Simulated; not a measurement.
Calculated with an electronic-structure code (gas phase, PBE0-D4/def2-TZVP geometries, no zero-point term in ΔE). CCSD(T)/CBS is the MP2 limit (def2-TZVPP, def2-QZVPP) plus CCSD(T) − MP2 in def2-TZVPP, frozen cores. This one scheme is used for every species. Functionals use def2-TZVPP. B3LYP here is the variant with VWN-RPA as its local correlation; programs differ in this. One conformer a species, not always the lowest.

Consider the formal exchange of groups at a C–C bond: `C=C(C)CN` + `CB(O)O` → `CCB(O)O` + `C=CCN`.

```tsv
level	ΔE (kcal/mol)	difference from CCSD(T)/CBS
PBE-D4	5.0	0.6
PBE0-D4	4.8	0.4
B3LYP-D4	4.9	0.5
PBE0	4.4	0.0
B3LYP	4.2	-0.2
MP2/def2-TZVPP	5.3	0.9
CCSD/def2-TZVPP	4.1	-0.3
MP2/def2-QZVPP	5.2	0.8
SCS-MP2/def2-QZVPP	4.5	0.1
CCSD/CBS(def2)	4.1	-0.3
CCSD(T)/CBS	4.4	0
```

Largest T1 diagnostic among the species: 0.012.

In def2-TZVPP, CCSD(T) changes the Hartree–Fock value by +0.9 kcal/mol (the triples alone add +0.3 kcal/mol) and MP2 changes it by +1.8 kcal/mol.

CCSD(T)/CBS has its own doubt, a few kJ/mol and more with outer-core shells, so smaller differences from it don't rank the levels.

Wall times of runs on species here (9 to 14 atoms): PBE-D4/def2-TZVPP single point (4 runs), 2 to 4.8 s each; PBE0-D4/def2-TZVP vibrational analysis (3 runs), 86 s to 4.5 min each. They ran on 2 to 4 threads of Intel Xeon Platinum 8488C or Intel Xeon at 2.5 GHz (where recorded). Some hosts were shared, and the program was a development build.
